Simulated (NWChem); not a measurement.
|  | SMILES | formula | geometry optimised at |
|---|---|---|---|
| A | C1=NB(F)C=C1 | C3H3BFN | B3LYP/6-31G* (spherical d) |
| B | C(C#CC)=C | C5H6 | PBE0/def2-SVP |
| C | O=[CH][GeH2][Cl] | CH3ClGeO | PBE0/def2-SVP |
| D | CB1CB(F)O1 | C2H5B2FO | PBE0/def2-SVP |

Problem. Rank by dipole moment, lowest first, as NWChem gives it at KT2/def2-SVP. Flexible species stand in one conformer each, which need not be the lowest.

Solution. C (0.29 D), B (0.76 D), D (2.00 D), A (2.80 D)
